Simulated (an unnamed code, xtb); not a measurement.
Species: ZrH2, charge 0, multiplicity 1. SMILES: [ZrH2]

Atoms: Zr1, H2, H3. Bonds: Zr1-H2, Zr1-H3.

Optimised bond lengths (Å) and angles (degrees) at several levels: GFN2-xTB with xtb; SVWN5/def2-TZVP with the unnamed code; r2SCAN/def2-TZVP with the unnamed code; B3LYP-D3(BJ)/def2-TZVP with the unnamed code; MP2/def2-TZVP with the unnamed code.

| coordinate | GFN2-xTB | SVWN5/def2-TZVP | r2SCAN/def2-TZVP | B3LYP-D3(BJ)/def2-TZVP | MP2/def2-TZVP |
|---|---|---|---|---|---|
| Zr1-H2 | 1.797 | 1.816 | 1.821 | 1.823 | ___ |
| H2-Zr1-H3 | 180.0 | 119.9 | 115.6 | 119.0 | ___ |

Q: Some entries are withheld; supply them.

A: 
- Zr1-H2, MP2/def2-TZVP: 1.829
- H2-Zr1-H3, MP2/def2-TZVP: 122.6
